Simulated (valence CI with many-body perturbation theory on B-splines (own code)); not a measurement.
## Forbidden lines of At XXXVII

Calculated by relativistic CI+MBPT: three valence electrons over a frozen Dirac-Fock core [Kr] 4d10, radial functions for each j: 8 s, 8 p, 9 d, 9 f, 6 g, 3 h, 2 i, with the one-electron correlation potential Σ1 (screened to all orders), the two-electron term Σ2, the three-electron term Σ3, Breit, model QED; selected single and double excitations, second order for the rest (own B-spline code, finite nucleus).

The last digits are not significant, and no measured levels were compared; by estimate large intervals hold to a few tenths of a per cent, small ones and those within an open d or f shell to about a per cent. Core correlation moves these levels by up to 7500 cm⁻¹, and in measured spectra 5 to 20 % of such shifts remained as error; rates that hang on mixing are uncertain with them. The list stops below the first excitations out of the core. Only levels of the ground parity were solved; by the run's estimate the other parity begins above the list, which can be wrong where configurations are misplaced.

Lines 1 to 50 of 120 in falling wavelength, among levels below 211.411 eV, chosen from the decays that carry over 1 % of a level's rate. Wavelengths and rates use the calculated energies. Weak lines are less certain than strong ones. Lines between different terms over intervals too small for the method are left out, as are lines whose strength nearly cancels.

Levels are named by their leading jj configuration (3d3/2^4 stands for four electrons in 3d with j = 3/2), which in mixed levels can hold well under half, so a name can repeat and another be missing. Letters in brackets count levels of one name in rising energy.

```tsv
λ vac (Å)	Upper	Lower	Type	A (s⁻¹)	Branch %
5351	(4f5/2^2 4f7/2) J=7/2 [a]	(4f5/2^2 4f7/2) J=9/2 [a]	M1	8.44e+01	7.3
4593	(4f5/2^2 4f7/2) J=5/2 [b]	(4f5/2^2 4f7/2) J=7/2 [b]	M1	6.50e+01	1.3
4217	(4f5/2^2 4f7/2) J=9/2 [b]	(4f5/2^2 4f7/2) J=7/2 [b]	M1	2.29e+02	9.5
4146	(4f5/2 4f7/2^2) J=15/2	(4f5/2 4f7/2^2) J=13/2 [a]	M1	9.64e+01	1.6
4072	(4f5/2^2 4f7/2) J=15/2	(4f5/2^2 4f7/2) J=13/2	M1	2.42e+02	100.0
3889	(4f5/2 4f7/2^2) J=1/2	(4f5/2 4f7/2^2) J=3/2 [a]	M1	1.77e+02	3.1
3616	(4f5/2^2 4f7/2) J=5/2 [a]	(4f5/2^3) J=5/2	M1	1.39e+02	4.3
3573	(4f5/2^3) J=5/2	(4f5/2^3) J=3/2	M1	7.71e+01	98.6
3489	(4f5/2^2 4f7/2) J=9/2 [a]	(4f5/2^2 4f7/2) J=11/2 [a]	M1	1.59e+02	2.9
3446	(4f5/2^2 4f7/2) J=3/2 [a]	(4f5/2^3) J=5/2	M1	7.70e+01	2.6
2887	(4f5/2 4f7/2^2) J=11/2 [a]	(4f5/2^2 4f7/2) J=11/2 [b]	M1	8.93e+01	1.6
2752	(4f5/2^2 4f7/2) J=13/2	(4f5/2^2 4f7/2) J=11/2 [a]	M1	1.40e+03	100.0
2735	(4f5/2 4f7/2^2) J=3/2 [a]	(4f5/2^2 4f7/2) J=5/2 [b]	M1	4.09e+02	4.4
2696	(4f5/2 4f7/2^2) J=11/2 [b]	(4f5/2 4f7/2^2) J=9/2 [a]	M1	5.94e+02	10.8
2683	(4f5/2 4f7/2^2) J=7/2 [b]	(4f5/2 4f7/2^2) J=7/2 [a]	M1	4.52e+01	1.1
2609	(4f5/2 4f7/2^2) J=3/2 [b]	(4f5/2 4f7/2^2) J=3/2 [a]	M1	1.34e+02	1.0
2603	(4f5/2 4f7/2^2) J=13/2 [b]	(4f5/2 4f7/2^2) J=11/2 [a]	M1	1.19e+02	2.9
2597	(4f5/2^2 4f7/2) J=1/2	(4f5/2^2 4f7/2) J=3/2 [a]	M1	3.27e+02	7.7
2543	(4f5/2^2 4f7/2) J=3/2 [b]	(4f5/2^2 4f7/2) J=3/2 [a]	M1	7.18e+02	27.3
2458	(4f5/2^2 4f7/2) J=3/2 [b]	(4f5/2^2 4f7/2) J=5/2 [a]	M1	1.59e+02	6.0
2367	(4f5/2^2 4f7/2) J=9/2 [b]	(4f5/2^2 4f7/2) J=7/2 [a]	M1	1.22e+02	5.0
2329	(4f5/2^2 4f7/2) J=5/2 [b]	(4f5/2^2 4f7/2) J=5/2 [a]	M1	1.89e+02	3.9
2277	(4f5/2 4f7/2^2) J=9/2 [a]	(4f5/2^2 4f7/2) J=7/2 [b]	M1	6.99e+02	6.9
2106	(4f5/2 4f7/2^2) J=7/2 [a]	(4f5/2^2 4f7/2) J=7/2 [b]	M1	2.41e+02	2.6
2105	(4f5/2^2 4f7/2) J=11/2 [b]	(4f5/2^2 4f7/2) J=13/2	M1	2.13e+02	12.9
2048	(4f5/2^2 4f7/2) J=7/2 [b]	(4f5/2^3) J=5/2	M1	3.63e+03	92.2
2010	(4f5/2 4f7/2^2) J=17/2	(4f5/2 4f7/2^2) J=15/2	M1	8.22e+02	22.6
1958	(4f5/2 4f7/2^2) J=5/2 [a]	(4f5/2^2 4f7/2) J=3/2 [b]	M1	6.77e+02	9.6
1919	(4f5/2 4f7/2^2) J=15/2	(4f5/2^2 4f7/2) J=15/2	M1	2.26e+03	37.3
1903	(4f5/2 4f7/2^2) J=13/2 [a]	(4f5/2^2 4f7/2) J=13/2	M1	1.11e+03	9.4
1822	(4f5/2 4f7/2^2) J=9/2 [b]	(4f5/2^2 4f7/2) J=9/2 [b]	M1	2.08e+03	26.1
1812	(4f5/2^2 4f7/2) J=11/2 [b]	(4f5/2^2 4f7/2) J=9/2 [a]	M1	7.09e+02	43.1
1797	(4f5/2^2 4f7/2) J=5/2 [a]	(4f5/2^3) J=3/2	M1	3.09e+03	95.7
1754	(4f5/2^2 4f7/2) J=3/2 [a]	(4f5/2^3) J=3/2	M1	2.89e+03	97.4
1746	(4f5/2 4f7/2^2) J=11/2 [b]	(4f5/2^2 4f7/2) J=9/2 [b]	M1	5.75e+02	10.5
1680	(4f5/2^2 4f7/2) J=11/2 [a]	(4f5/2^3) J=9/2	M1	6.99e+03	100.0
1641	(4f5/2^2 4f7/2) J=9/2 [b]	(4f5/2^2 4f7/2) J=9/2 [a]	M1	1.51e+03	62.4
1639	(4f5/2 4f7/2^2) J=7/2 [b]	(4f5/2^2 4f7/2) J=9/2 [b]	M1	2.01e+02	5.1
1602	(4f5/2 4f7/2^2) J=9/2 [a]	(4f5/2^2 4f7/2) J=7/2 [a]	M1	2.18e+03	21.4
1588	(4f5/2 4f7/2^2) J=7/2 [b]	(4f5/2^2 4f7/2) J=5/2 [b]	M1	2.88e+03	73.0
1586	(4f5/2 4f7/2^2) J=11/2 [b]	(4f5/2^2 4f7/2) J=11/2 [b]	M1	3.28e+03	59.7
1550	(4f5/2 4f7/2^2) J=1/2	(4f5/2^2 4f7/2) J=3/2 [b]	M1	4.07e+03	72.2
1530	(4f5/2 4f7/2^2) J=1/2	(4f5/2^2 4f7/2) J=1/2	M1	6.22e+02	11.0
1518	(4f7/2^3) J=9/2	(4f5/2 4f7/2^2) J=11/2 [a]	M1	8.02e+02	6.5
1515	(4f5/2 4f7/2^2) J=7/2 [a]	(4f5/2^2 4f7/2) J=7/2 [a]	M1	2.29e+03	24.9
1488	(4f7/2^3) J=15/2	(4f5/2 4f7/2^2) J=15/2	M1	3.74e+03	27.6
1470	(4f5/2 4f7/2^2) J=13/2 [b]	(4f5/2 4f7/2^2) J=13/2 [a]	M1	5.18e+02	12.8
1463	(4f5/2^2 4f7/2) J=3/2 [b]	(4f5/2^3) J=5/2	M1	1.51e+03	57.5
1457	(4f5/2 4f7/2^2) J=7/2 [a]	(4f5/2^2 4f7/2) J=5/2 [a]	M1	6.48e+03	70.7
1417	(4f5/2 4f7/2^2) J=5/2 [a]	(4f5/2^2 4f7/2) J=7/2 [b]	M1	7.17e+02	10.1
```

A run of the calculation behind this took 1.8 min on one thread of Arm Neoverse V1. The host was shared, so the time is rough.
